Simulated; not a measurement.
Ligand exchange: C2ClF5 + C2H4Si → C2HClF4 + C2H3FSi

Species: C2ClF5 (chloropentafluoroethane) `FC(F)(F)C(F)(F)Cl`, singlet; C2H4Si (ethynylsilane) `C#C[SiH3]`, singlet; C2HClF4 `FC(Cl)C(F)(F)F`, singlet; C2H3FSi `C#C[SiH2]F`, singlet. The partners trade F for H: C–F and Si–H bonds give way to C–H and Si–F.

Shapes, held fixed at every level: PBE0-D4/def2-TZVP. Programs: an electronic-structure code. The zero-point and thermal change to 298 K, harmonic and unscaled (PBE0-D4/def2-TZVP), is +10.1 kJ/mol.

**Question.** Estimate ΔH(298 K) of this reaction.

**Answer.** MP2/def2-TZVPP gives ΔH(298 K) = -191.0 kJ/mol; the levels span -191.0 to -164.2. The median of the levels is -178.3. No measured value is set beside it here. MP2/def2-TZVPP lies outside the range of all other levels here, so it shouldn't be taken on trust. Core time is wall time times threads, on shared x86 and Arm servers, and rough.

```tsv
level	kind	ΔH(298 K) (kJ/mol)	core time (sum over the molecules)
PBE-D4/def2-TZVPP	GGA	-164.2	29 s
r2SCAN-D4/def2-TZVPP	meta-GGA	-171.4	55 s
B3LYP-D4/def2-TZVPP	global hybrid	-180.1	58 s
BHLYP-D4/def2-TZVPP	global hybrid	-187.1	39 s
r2SCAN0-D4/def2-TZVPP	global hybrid	-176.4	54 s
wB97X-V/def2-TZVPP	range-separated hybrid	-173.3	78 s
B2PLYP/def2-TZVPP	double hybrid	-185.9	65 s
MP2/def2-TZVPP	perturbation theory	-191.0	–
```

Timing: 36 timed runs behind this (inputs of 7 to 8 atoms) needed 0.85 s to 4.4 min of wall time each (median 6.5 s), on 2 to 4 threads of AMD EPYC 7R13 or Intel Xeon at 2.7 GHz (where recorded), plus one NVIDIA H100 GPU for one of the runs. Some hosts and some GPUs were shared, and the program was a development build.
